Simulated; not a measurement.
Reactions of BCl2H3OSi (`[SiH3]OB(Cl)Cl`).

Gas-phase electronic energies from the program, PBE0-D4/def2-TZVP geometries. CCSD(T)/CBS is the MP2 limit (def2-TZVPP, def2-QZVPP) plus CCSD(T) − MP2 in def2-TZVPP, frozen cores. This one scheme is used for every species. For Se outer-core shells are correlated without core-valence functions, which leaves a few kJ/mol of doubt a bond. Scalar relativity is left out up to krypton. Each species was taken in one conformer, which may not be the lowest.

Q: Order these by ΔE at CCSD(T)/CBS, lowest first. (Best estimate.)
A. `[SiH3]OB(Cl)Cl` + `NBS` → `[SiH3]NBS` + `OB(Cl)Cl`
B. `[SiH3]OB(Cl)Cl` + `FB[SeH]` → `FB([SiH3])[SeH]` + `OB(Cl)Cl`
C. `[SiH3]OB(Cl)Cl` + `O[SiH2][AlH2]` → `[AlH2][SiH2]O[SiH3]` + `OB(Cl)Cl`
D. `[SiH3]OB(Cl)Cl` + CH₃NH₂ → `CNB(Cl)Cl` + `O[SiH3]`
E. `[SiH3]OB(Cl)Cl` + `C=C[SiH2]N` → `[SiH3]OBCl` + `C=C[SiH](N)Cl`
F. `[SiH3]OB(Cl)Cl` + `C=C=CN` → `C=C=C(N)[SiH3]` + `OB(Cl)Cl`
G. `[SiH3]OB(Cl)Cl` + `F[SiH](F)F` → `F[Si](F)(F)B(Cl)Cl` + `O[SiH3]`

A: E (-45.1 kJ/mol), C (-14.4 kJ/mol), D (-3.6 kJ/mol), A (+45.0 kJ/mol), F (+82.4 kJ/mol), B (+107.4 kJ/mol), G (+160.3 kJ/mol).

Largest T1 diagnostic: 0.013, for `FB([SiH3])[SeH]`.

Wall times of runs on species here (5 to 12 atoms): PBE0-D4/def2-TZVPP single point (18 runs), 1 to 6.5 s each; PBE0-D4/def2-TZVP vibrational analysis (16 runs), 22 s to 5.3 min each. They ran on 2 to 4 threads of various AMD EPYC and Arm Neoverse processors (where recorded). Some hosts were shared, so the times are rough. The program was a development build.
